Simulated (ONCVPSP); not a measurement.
## How hard is this U ONCV potential?

uranium (U), optimised norm-conserving Vanderbilt (ONCV), made with ONCVPSP 4.0.1 (PBE, scalar-relativistic). Core [Xe] 4f14 5d10 6s2, reference 5f3 6p6 6d1 (charge +2). Waves: s scattering state at 0.08 Ha: rc 4.30 bohr, ncon 3, nbas 7, qcut 1.9 1/bohr, 2 projectors, debl 1.5 Ha; 6p: rc 1.70 bohr, ncon 4, nbas 8, qcut 3.9 1/bohr, 2 projectors, debl 3.9 Ha; 6d: rc 4.00 bohr, ncon 4, nbas 9, qcut 3.7 1/bohr, 2 projectors, debl 1.1 Ha; 5f: rc 1.40 bohr, ncon 4, nbas 8, qcut 7.7 1/bohr, local. Local part: the f channel. Core correction: Teter function, parameters optimised by the program.

In the s channel the program set the typed energies aside and used -0.548, 0.952 Ha.

Task: For each optimised wave give the share of its norm inside rc, the residual kinetic energy above qcut (Ha) and the cutoffs (Ha) for errors of 10, 1, 0.1 and 0.01 mHa per electron.

Result:

| wave | norm inside rc | residual KE | 10 mHa | 1 mHa | 0.1 mHa | 0.01 mHa |
| --- | --- | --- | --- | --- | --- | --- |
| s projector 1 | 0.776 | 1.7e-04 | 0.8 | 1.5 | 2.4 | 8.5 |
| s projector 2 | 0.216 | 6.8e-02 | 4.3 | 10.2 | 18.7 | 39.9 |
| 6p | 0.462 | 1.9e-02 | 9.5 | 56.4 | 69.7 | 87.3 |
| p projector 2 | 0.045 | 3.2e-02 | 10.3 | 26.1 | 64.7 | 96.4 |
| 6d | 0.887 | 4.9e-07 | 3.3 | 4.5 | 5.2 | 6.0 |
| d projector 2 | 0.195 | 4.3e-06 | 3.7 | 4.8 | 5.8 | 7.0 |
| 5f | 0.557 | 2.3e-02 | 42.3 | 125.8 | 145.2 | 211.7 |

The occupied waves need 126 Ha and 145 Ha for 1 and 0.1 mHa. Note: no bound ghost flagged but for a GHOST(-) flag that falls on a real empty level of the atom; GHOST(+) flagged for s at 22.6 eV, p at 106.2 eV, d at 379.5 eV.

The ONCVPSP run behind this took 7.2 s (wall time) on one thread (processor not recorded).
